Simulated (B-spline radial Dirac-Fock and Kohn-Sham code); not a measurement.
# Electron momentum distribution of Lr⁺: Compton profiles

System: the Lr⁺ ion, [Rn] 5f13 6d1 7s2 (an excited configuration).

Level of theory: the impulse approximation on Dirac-Fock densities; a radial finite-basis atomic code. pz is in atomic units of momentum; subshell profiles are per electron, for a selection of subshells; open shells are spread over both j values by their weights.

```tsv
pz	J total	J 2s1/2	J 4f7/2	J 6d5/2	J 7s1/2
0	12.27	0.0223	0.0390	0.437	1.33
0.1	12.06	0.0223	0.0390	0.437	1.23
0.2	11.53	0.0223	0.0390	0.436	0.981
0.3	10.86	0.0223	0.0390	0.435	0.675
0.4	10.24	0.0223	0.0390	0.429	0.407
0.5	9.738	0.0223	0.0390	0.415	0.223
0.6	9.365	0.0223	0.0390	0.392	0.122
0.8	8.798	0.0223	0.0390	0.319	0.0658
1	8.249	0.0223	0.0390	0.234	0.0637
1.2	7.677	0.0223	0.0390	0.158	0.0544
1.4	7.141	0.0222	0.0390	0.100	0.0382
1.6	6.682	0.0222	0.0390	0.0608	0.0233
1.8	6.304	0.0222	0.0390	0.0358	0.0133
2	5.992	0.0221	0.0390	0.0208	0.00778
2.5	5.353	0.0220	0.0390	0.00658	0.00440
3	4.750	0.0219	0.0390	0.00454	0.00425
4	3.574	0.0216	0.0389	0.00406	0.00212
5	2.707	0.0212	0.0384	0.00236	0.000718
7	1.870	0.0201	0.0354	0.000475	0.000482
10	1.249	0.0181	0.0262	0.000322	0.000131
15	0.6456	0.0140	0.0107	7.85e-05	6.05e-05
20	0.3741	0.00994	0.00355	2.72e-05	2.02e-05
30	0.1545	0.00402	0.000370	1.89e-05	6.13e-06
40	0.07622	0.00142	4.64e-05	6.63e-06	3.43e-06
60	0.02568	0.000517	1.44e-06	< 1e-6	< 1e-6
100	0.006498	0.000398	< 1e-6	< 1e-6	< 1e-6
```

J(0) = 12.27. The 7s1/2 subshell gives the largest part, 22 %.

Mean momentum ⟨p⟩ by subshell (a.u.): 1s1/2 142, 2s1/2 50.0, 2p1/2 64.2, 2p3/2 47.3, 3s1/2 24.1, 3p1/2 28.6, 3p3/2 23.6, 3d3/2 28.3, 3d5/2 27.0, 4s1/2 13.0, 4p1/2 14.7, 4p3/2 12.6, 4d3/2 14.3, 4d5/2 13.7, 4f5/2 15.2, 4f7/2 15.0, 5s1/2 6.79, 5p1/2 7.34, 5p3/2 6.35, 5d3/2 6.57, 5d5/2 6.29, 5f5/2 5.47, 5f7/2 5.31, 6s1/2 2.91, 6p1/2 2.96, 6p3/2 2.35, 6d3/2 1.71, 6d5/2 1.60, 7s1/2 0.841.

Values without a named source are computed, but for edge energies of neutral atoms, which are taken from tables.
